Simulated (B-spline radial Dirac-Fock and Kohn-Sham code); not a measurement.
# X-ray scattering factor of Ac⁸³⁺

System: the Ac⁸³⁺ ion, [He] 2s2 2p2.

Level of theory: configuration-average Dirac-Fock orbitals; a radial finite-basis atomic code. f₀ is the Fourier transform of the spherical electron density, S the Waller-Hartree incoherent function, and s = sin θ/λ. The electron scattering factor follows from the Mott-Bethe formula f_e = 0.023934 Å⁻¹·(Z − f₀)/s².

```
s (Å⁻¹)     f₀      S  f_e (Å)
      0  6.000  0.000        –
   0.08  5.999  0.001  310.397
    0.1  5.999  0.002  198.655
   0.12  5.998  0.002  137.956
   0.15  5.997  0.004   88.293
   0.19  5.996  0.006   55.031
   0.23  5.994  0.009   37.555
   0.29  5.990  0.014   23.624
   0.36  5.985  0.022   15.331
   0.44  5.978  0.032   10.264
   0.55  5.966  0.051    6.570
   0.68  5.948  0.077    4.299
   0.85  5.919  0.120    2.752
   1.05  5.877  0.181    1.805
   1.31  5.810  0.278    1.160
   1.62  5.713  0.417    0.760
   2.01  5.568  0.623    0.494
    2.5  5.352  0.920    0.320
    3.1  5.048  1.321    0.209
   3.85  4.631  1.841    0.136
   4.78  4.095  2.456    0.089
   5.94  3.459  3.108    0.058
   7.37  2.797  3.700    0.038
```

f₀ starts at the number of electrons, 6, and has fallen to half at s ≈ 6.93 Å⁻¹. The sum of ⟨r²⟩ over the electrons is 0.01540 bohr². For an ion f_e diverges as s goes to zero, because of the net charge.

Values without a named source are computed, but for edge energies of neutral atoms, which are taken from tables.
